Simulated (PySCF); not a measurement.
## Correlation energy of Cf(85+) (californium, charge +85)

[Ne] 3s2 3p1, 2P determinant. Calculation: PySCF 2.14, in an uncontracted even-tempered set (16 s from 32 bohr⁻², ratio 2.5; 10 p from 41 bohr⁻², ratio 2.5; 4 d from 150 bohr⁻², ratio 2.7; 4 f from 230 bohr⁻², ratio 2.7); no relativity, point nucleus. Frozen: 1s2; 11 electrons correlated; the 17 highest virtual orbitals of each spin left out.

```tsv
level	correlation energy (mhartree)
CCSD	-644.00
(T)	-1.67
CCSD(T)	-645.67
```

Diagnostics: T1 = 0.00063, D1 = 0.0027, largest double amplitude 0.084.

Task: Is a single reference adequate?

Result: Mostly. T1 lies below 0.03, but a double amplitude of this size points to a near-degeneracy that CCSD handles and MP2 describes poorly.

At this charge a non-relativistic calculation is a model, useful for the Z dependence of the correlation energy.
